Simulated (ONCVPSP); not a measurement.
# iron (Fe): excitation energies, all-electron against ONCV

```
Element                 : Fe (Z = 26)
Generator               : ONCVPSP 4.0.1
Type                    : optimised norm-conserving Vanderbilt (ONCV)
Functional              : PBE
Relativity              : scalar-relativistic
Frozen core             : [Ne]
Valence charge          : 16
Reference configuration : 3s2 3p6 3d6 4s1.5 4p0.5
Partial waves           : 3s+4s: rc 1.55 bohr, ncon 5, nbas 8, qcut 9.2 1/bohr, 2 projectors; 3p+4p: rc 1.65 bohr, ncon 4, nbas 8, qcut 7.8 1/bohr, 2 projectors; 3d: rc 1.20 bohr, ncon 4, nbas 9, qcut 15.3 1/bohr, local
Local potential         : the d channel
Core correction         : none
```

Energies are relative to the spin-unpolarised reference configuration 3s2 3p6 3d6 4s1.5 4p0.5; without spin polarisation the order of configurations can differ from experiment. Not all tests gave a result: 1 of 4 tests not solved or not reliable.

```csv
valence configuration,charge,ΔE all-electron (eV),error AE − PS (meV)
3s2 3p6 3d6 4s2 4p0,0,-2.017,+0.3
3s2 3p6 3d6 4s1 4p0,+1,6.712,-0.4
3s2 3p6 3d6 4s0 4p0,+2,22.915,-0.1
```

Time and hardware: the ONCVPSP run behind this needed 2.5 s on one thread (processor not recorded).
